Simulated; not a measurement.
Reactions of `[SeH][SiH]1BO1`.

Computed with an electronic-structure code on PBE0-D4/def2-TZVP structures; ΔE is electronic, products minus reactants. CBS: MP2 limit from def2 TZ/QZ plus the TZ coupled-cluster correction, frozen cores. This one scheme is used for every species. For Ga, Ge, Se outer-core shells are correlated without core-valence functions, which leaves a few kJ/mol of doubt a bond. Scalar relativity is left out up to krypton. One conformer a species, not always the lowest.

```csv
reaction,CCSD/CBS(def2) (eV),CCSD(T)/CBS(def2) (eV)
`[SeH][SiH]1BO1` + `C1OCS1` → `[SeH]C1OCS1` + `B1O[SiH2]1`,1.10,1.06
`[SeH][SiH]1BO1` + `B[SiH2]OC` → `CO[SiH2][SeH]` + `B[SiH]1BO1`,-0.14,-0.17
`[SeH][SiH]1BO1` + H₂O → `O[SiH]1BO1` + H₂Se,-0.30,-0.27
`[SeH][SiH]1BO1` + `[BH2][AlH2]` → `B[SiH]1BO1` + `[AlH2][SeH]`,-0.87,-0.90
`[SeH][SiH]1BO1` + `C=CCN` → `C=CC(N)[SeH]` + `B1O[SiH2]1`,1.05,1.03
`[SeH][SiH]1BO1` + `[F][AlH2]` → `[F][AlH][SeH]` + `B1O[SiH2]1`,-0.58,-0.56
`[SeH][SiH]1BO1` + `[GeH3][CH]1CO1` → `[GeH3][SiH]1BO1` + `[SeH]C1CO1`,0.81,0.80
`[SeH][SiH]1BO1` + `C#CC=C` → `C=CC#C[SeH]` + `B1O[SiH2]1`,1.18,1.17
`[SeH][SiH]1BO1` + `[OH][Al]([F])[SH]` → `S[SiH]1BO1` + `[OH][Al]([F])[SeH]`,-0.03,-0.03
`[SeH][SiH]1BO1` + `[OH][Ga]([OH])[F]` → `F[SiH]1BO1` + `[OH][Ga]([OH])[SeH]`,-0.98,-0.95
```

Largest T1 diagnostic: 0.021, for `B[SiH]1BO1`.

Wall times of runs on species here: PBE0-D4/def2-TZVP vibrational analysis (23 runs), 0.8 s to 2.8 min each. They ran on 2 to 4 threads of various AMD EPYC, Arm Neoverse and Intel Xeon processors (where recorded), plus one NVIDIA H100 GPU for one of the runs. Some shared hosts and GPUs; development build.
